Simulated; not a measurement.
Reactions of C$_{3}$H$_{7}$AlS, SMILES `C=[C]([AlH2])SC`.

Program: an electronic-structure code. Geometries: PBE0-D4/def2-TZVP. ΔE: electronic, gas phase. CBS: MP2 limit from def2 TZ/QZ plus the TZ coupled-cluster correction, frozen cores. This one scheme is used for every species. DFT in def2-TZVPP. B3LYP here is the variant with VWN-RPA as its local correlation; programs differ in this. One conformer a species, not always the lowest.

```json
{"reaction": "`C=[C]([AlH2])SC` + CH₃NH₂ → `C[NH][AlH2]` + `C=CSC`", "PBE0-D4 (kJ/mol)": "-81", "ωB97M-V (kJ/mol)": "-85", "B3LYP-D4 (kJ/mol)": "-88"}
{"reaction": "`C=[C]([AlH2])SC` + `NBO` → `OB[NH][AlH2]` + `C=CSC`", "PBE0-D4 (kJ/mol)": "-67", "ωB97M-V (kJ/mol)": "-72", "B3LYP-D4 (kJ/mol)": "-72"}
{"reaction": "`C=[C]([AlH2])SC` + H₂S → `C=[C]([AlH2])S` + CH₃SH", "PBE0-D4 (kJ/mol)": "7", "ωB97M-V (kJ/mol)": "6", "B3LYP-D4 (kJ/mol)": "6"}
{"reaction": "`C=[C]([AlH2])SC` + H₂ → `C=[CH][AlH2]` + CH₃SH", "PBE0-D4 (kJ/mol)": "-37", "ωB97M-V (kJ/mol)": "-45", "B3LYP-D4 (kJ/mol)": "-40"}
{"reaction": "`C=[C]([AlH2])SC` + `BF` → `F[BH][AlH2]` + `C=CSC`", "PBE0-D4 (kJ/mol)": "52", "ωB97M-V (kJ/mol)": "60", "B3LYP-D4 (kJ/mol)": "57"}
{"reaction": "`C=[C]([AlH2])SC` + `C=C=N` → `C=C=[N][AlH2]` + `C=CSC`", "PBE0-D4 (kJ/mol)": "-106", "ωB97M-V (kJ/mol)": "-108", "B3LYP-D4 (kJ/mol)": "-114"}
{"reaction": "`C=[C]([AlH2])SC` + `CC(C)N` → `CC(C)[NH][AlH2]` + `C=CSC`", "PBE0-D4 (kJ/mol)": "-81", "ωB97M-V (kJ/mol)": "-85", "B3LYP-D4 (kJ/mol)": "-89"}
{"reaction": "`C=[C]([AlH2])SC` + `C[SiH2][SiH](F)Cl` → `C[SiH2][SiH]([AlH2])Cl` + `C=C(F)SC`", "PBE0-D4 (kJ/mol)": "193", "ωB97M-V (kJ/mol)": "214", "B3LYP-D4 (kJ/mol)": "209"}
{"reaction": "`C=[C]([AlH2])SC` + H₂ → `C=CSC` + `[AlH3]`", "PBE0-D4 (kJ/mol)": "-2", "ωB97M-V (kJ/mol)": "-4", "B3LYP-D4 (kJ/mol)": "-4"}
{"reaction": "`C=[C]([AlH2])SC` + `BO` → `BOC` + `C=[C]([AlH2])S`", "PBE0-D4 (kJ/mol)": "43", "ωB97M-V (kJ/mol)": "41", "B3LYP-D4 (kJ/mol)": "37"}
```

**Question.** Give the CCSD(T)/CBS values in the same order. (An estimate is asked.)

**Answer.** The calculation gave: -85, -73, 6, -42, 59, -107, -85, 219, -1, 42 kJ/mol.

Largest T1 diagnostic: 0.015, for `C=C=[N][AlH2]`.

Wall-clock times of runs on species here (2 to 15 atoms): PBE0-D4/def2-TZVPP single point (23 runs), 0.05 to 9.5 s each; B3LYP-D4/def2-TZVPP single point (23 runs), 0.1 to 15 s each; B97M-V/def2-TZVPP single point (21 runs), 0.15 to 12 s each; PBE0-D4/def2-TZVP relaxation (23 runs), 0.15 s to 2.6 min each; CCSD(T)/def2-TZVPP single point (23 runs), 0.1 s to 22 min each; PBE0-D4/def2-TZVP vibrational analysis (21 runs), 0.15 s to 4.3 min each. They ran on 2 to 4 threads of various Arm Neoverse and Intel Xeon processors (where recorded). Some hosts were shared, so the times are rough. The program was a development build.
